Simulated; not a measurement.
Results of a calculation; reference values are marked as such.
Q: Ts, 117 electrons, occupied as [Rn] 5f14 6d10 7s2 7p5 (a chosen configuration; the ground configuration is not known). Code: a radial shooting solver on a logarithmic mesh with Libxc functionals. Model: Dirac Kohn-Sham, Wu-Cohen GGA, spin-unpolarised, spherical densities, finite nucleus; open shells fill j = l - 1/2 first; Fermi nuclear charge, rms radius 6.13 fm (estimated from 0.836 A^(1/3) + 0.57 fm). Some entries of the table are withheld. Estimate them.

orbital  occ.  eigenvalue (eV)  <r^2> (bohr^2)
1s1/2       2        -216182.9       0.0001198
2s1/2       2        -44935.73        0.001684
2p1/2       2        -44033.25        0.001050
2p3/2       4        -30006.63        0.002197
3s1/2       2        -12175.40         0.01128
3p1/2       2        -11683.26             (1)
3p3/2       4        -8265.033             (2)
3d3/2       4        -7444.033         0.01142
3d5/2       6        -6896.247         0.01291
4s1/2       2        -3564.986         0.05070
4p1/2       2        -3312.102         0.04865
4p3/2       4        -2323.580         0.07236
4d3/2       4        -1919.992             (3)
4d5/2       6        -1768.956             (4)
4f5/2       6        -1241.287         0.06290
4f7/2       8        -1196.206         0.06573
5s1/2       2        -973.9898          0.1930
5p1/2       2        -856.3848          0.1976
5p3/2       4        -563.8210          0.2887
5d3/2       4        -389.9193             (5)
5d5/2       6        -349.9883             (6)
6s1/2       2        -202.3809          0.7575
6p1/2       2              (7)          0.8398
5f5/2       6        -141.7881          0.4437
5f7/2       8        -132.6390          0.4646
6p3/2       4              (8)           1.305
6d3/2       4         -33.4738           1.948
6d5/2       6         -27.2380           2.223
7s1/2       2         -23.4973           4.009
7p1/2       2         -12.1596           5.581
7p3/2       3          -4.5772           11.50

A: 
(1) 3p1/2 <r^2> (bohr^2): 0.009707
(2) 3p3/2 <r^2> (bohr^2): 0.01569
(3) 4d3/2 <r^2> (bohr^2): 0.06810
(4) 4d5/2 <r^2> (bohr^2): 0.07465
(5) 5d3/2 <r^2> (bohr^2): 0.3190
(6) 5d5/2 <r^2> (bohr^2): 0.3493
(7) 6p1/2 eigenvalue (eV): -156.7406
(8) 6p3/2 eigenvalue (eV): -88.3439

The run behind this took 0.23 s of wall time on one thread (processor not recorded).
